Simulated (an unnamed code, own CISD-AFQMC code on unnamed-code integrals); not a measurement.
C2H4N2, SMILES `[H]/N=C\N=C` (C–N–C–N torsion 68°) (charge 0, multiplicity 1).

Z-matrix (Å, degrees):
```
N
C 1 1.2620
H 2 1.0876 1 119.34
H 2 1.0948 3 117.59 1 179.86
C 1 1.4005 2 120.87 3 -177.35
N 5 1.2660 1 127.53 2 67.81
H 6 1.0223 5 111.13 1 -3.08
H 5 1.0904 6 119.30 7 -177.50
```
Charge 0, spin multiplicity 1.

Frozen-core correlation energies in cc-pVDZ at a geometry from B3LYP-D3(BJ)/def2-TZVP, on an HF energy of -186.93076 Ha (<S^2> = 0.00). Wave-function levels are from the unnamed code, the walk from an own CISD-AFQMC code on the unnamed code integrals (time step 0.005/Ha, trial state from CCSD amplitudes, largest double 0.07).

```json
[
 {"level": "MP2", "correlation energy (mHa)": "-585.8"},
 {"level": "CCSD", "correlation energy (mHa)": "-618.5"},
 {"level": "CCSD(T)", "correlation energy (mHa)": "-641.6"}
]
```

Q: What correlation energy does phaseless AFQMC give, and where does it lie among these levels?

A: -643.9 ± 0.4 mHa (one standard error). AFQMC minus each level: MP2 -58.2 mHa, CCSD -25.5 mHa, CCSD(T) -2.4 mHa.
